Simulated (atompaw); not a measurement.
**PBEsol PAW (atompaw) dataset for scandium (Sc), scalar-relativistic all-electron reference.**

```json
{
 "Element": "Sc (Z = 21)",
 "Generator": "atompaw 4.2.0.5",
 "Type": "PAW",
 "Functional": "PBEsol",
 "Relativity": "scalar-relativistic",
 "Frozen core": "[Ne]",
 "Valence charge": "11",
 "Reference configuration": "3s2 3p6 3d1 4s1.5 4p0 (charge +0.5)",
 "Partial waves": "3s (bound): rc 1.15 bohr; 4s (bound): rc 2.35 bohr; 3p (bound): rc 1.40 bohr; 4p (bound, empty): rc 2.35 bohr; 3d (bound): rc 2.35 bohr; 3d channel at 3.35 Ry: rc 2.35 bohr; 4f channel at 0.3 Ry: rc 1.95 bohr; 4f channel at 2.8 Ry: rc 2.35 bohr",
 "Local potential": "troulliermartins scheme with l = 4 at 1 Ry, radius 1.80 bohr",
 "Core correction": "smooth core density matched at 2.10 bohr",
 "Augmentation charge": "sinc compensation charge, radius 2.00 bohr; PAW radius 2.35 bohr; waves and projectors: custom rrkj gramschmidtortho"
}
```

Question: Does this generation succeed?

Answer: No. atompaw 4.2.0.5 stopped with "atompaw: The overlap operator has at least one negative eigenvalue!": the overlap operator built from these waves and projectors is not positive definite.

Timing: the atompaw run behind this lasted 1.4 s of wall time on one thread (processor not recorded).
